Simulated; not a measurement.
`COB(F)S` + H₂ → `FBS` + CH₃OH  (hydrogenolysis of a B–O bond)

Computed with an electronic-structure code on PBE0-D4/def2-TZVP structures; ΔE is electronic, products minus reactants. CBS: def2 TZ/QZ extrapolation, frozen cores. Functionals use def2-TZVPP. B3LYP here is the variant with VWN-RPA as its local correlation; programs differ in this. One conformer a species, not always the lowest.

```json
{"level": "r2SCAN-D4", "ΔE (kcal/mol)": "28.1", "difference from CCSD(T)/CBS": "1.2"}
{"level": "PBE0-D4", "ΔE (kcal/mol)": "26.1", "difference from CCSD(T)/CBS": "-0.8"}
{"level": "ωB97X-V", "ΔE (kcal/mol)": "26.6", "difference from CCSD(T)/CBS": "-0.3"}
{"level": "ωB97M-V", "ΔE (kcal/mol)": "27.1", "difference from CCSD(T)/CBS": "0.2"}
{"level": "B2PLYP", "ΔE (kcal/mol)": "26.3", "difference from CCSD(T)/CBS": "-0.6"}
{"level": "PBE", "ΔE (kcal/mol)": "24.9", "difference from CCSD(T)/CBS": "-2.0"}
{"level": "B3LYP", "ΔE (kcal/mol)": "25.1", "difference from CCSD(T)/CBS": "-1.8"}
{"level": "HF/def2-TZVPP", "ΔE (kcal/mol)": "24.4", "difference from CCSD(T)/CBS": "-2.5"}
{"level": "SCS-MP2/def2-TZVPP", "ΔE (kcal/mol)": "26.6", "difference from CCSD(T)/CBS": "-0.3"}
{"level": "CCSD/def2-TZVPP", "ΔE (kcal/mol)": "26.0", "difference from CCSD(T)/CBS": "-0.9"}
{"level": "CCSD(T)/def2-TZVPP", "ΔE (kcal/mol)": "26.7", "difference from CCSD(T)/CBS": "-0.2"}
{"level": "HF/def2-QZVPP", "ΔE (kcal/mol)": "24.4", "difference from CCSD(T)/CBS": "-2.5"}
{"level": "CCSD/def2-QZVPP", "ΔE (kcal/mol)": "26.1", "difference from CCSD(T)/CBS": "-0.8"}
{"level": "CCSD(T)/def2-QZVPP", "ΔE (kcal/mol)": "26.8", "difference from CCSD(T)/CBS": "-0.1"}
{"level": "HF/CBS(def2)", "ΔE (kcal/mol)": "24.4", "difference from CCSD(T)/CBS": "-2.5"}
{"level": "CCSD/CBS(def2)", "ΔE (kcal/mol)": "26.2", "difference from CCSD(T)/CBS": "-0.7"}
{"level": "CCSD(T)/CBS", "ΔE (kcal/mol)": "26.9", "difference from CCSD(T)/CBS": "0"}
```

Largest T1 diagnostic among the species: 0.014.

The D4 term adds +2.1 kcal/mol with B3LYP and +1.1 kcal/mol with PBE0; it sums over pairs of atoms, weighted by their polarisabilities, and B3LYP, whose exchange is more repulsive, gets the larger term. In def2-TZVPP, CCSD(T) changes the Hartree–Fock value by +2.3 kcal/mol (the triples alone add +0.7 kcal/mol) and MP2 changes it by +3.4 kcal/mol.

CCSD(T)/CBS has its own doubt, a few kJ/mol and more with outer-core shells, so smaller differences from it don't rank the levels.

Wall times of runs on species here (2 to 9 atoms): PBE0-D4/def2-TZVPP single point (4 runs), 0.05 to 3 s each on 2 threads; r2SCAN-D4/def2-TZVPP single point (4 runs), 0.2 to 4.5 s each on 2 threads; wB97X-V/def2-TZVPP single point (4 runs), 0.15 to 7 s each on 2 threads; CCSD(T)/def2-TZVPP single point (4 runs), 0.1 to 6.5 s each on 2 threads, plus one NVIDIA H100 GPU for one of the runs; PBE0-D4/def2-TZVP relaxation (4 runs), 0.15 to 14 s each on 2 threads, plus one NVIDIA H100 GPU for one of the runs; CCSD(T)/def2-QZVPP single point (4 runs), 0.15 s to 3.1 min each on 2 threads, plus one NVIDIA H100 GPU for one of the runs. The processor was AMD EPYC 7R13 (where recorded). Some hosts and some GPUs were shared, and the program was a development build.
